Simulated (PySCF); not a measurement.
C2H3BF2O, SMILES CC(=O)B(F)F. Atoms are numbered in the order given.

```xyz
9

C     -0.8733    -1.7658     0.0000
C      0.2712    -0.7788     0.0000
O      1.4351    -1.1233     0.0000
B     -0.0724     0.8011     0.0000
F      0.8846     1.7009     0.0000
F     -1.3290     1.2153     0.0000
H     -1.5116    -1.6019    -0.8842
H     -1.5116    -1.6019     0.8842
H     -0.4844    -2.7933     0.0000
```

The structure is a stationary point at ωB97X-D3(BJ)/def2-SVP. This is a generated structure with no PubChem entry under its InChIKey; it may be hypothetical. The values are those of a single conformer.

Calculation: ωB97X/def2-TZVP run with PySCF.

Atomic charges (e):

```tsv
atom	Löwdin	Mulliken	IAO	meta-Löwdin
C1	-0.26	-0.33	-0.46	-0.38
C2	-0.29	…	0.24	0.27
O3	0.18	…	-0.37	-0.37
B4	-0.77	0.50	0.73	0.63
F5	0.37	…	-0.30	-0.27
F6	0.35	…	-0.32	-0.29
H7	0.14	0.14	0.16	0.13
H8	0.14	0.14	0.16	0.13
H9	0.13	0.14	0.17	0.13
```

Q: Complete the blanks. (The exact figures need the calculation; the answer reports its results.)

A: 
- C2, Mulliken: 0.12
- O3, Mulliken: -0.29
- F5, Mulliken: -0.19
- F6, Mulliken: -0.22

Computed Mayer and Wiberg (Löwdin basis) orders of the bonds:
```tsv
bond	Mayer	Wiberg
C1–C2	0.92	1.26
C2–O3	2.01	2.63
C2–B4	0.96	1.04
B4–F5	1.27	2.13
B4–F6	1.23	2.10
C1–H7	0.95	0.88
C1–H8	0.95	0.88
C1–H9	0.97	0.89
```
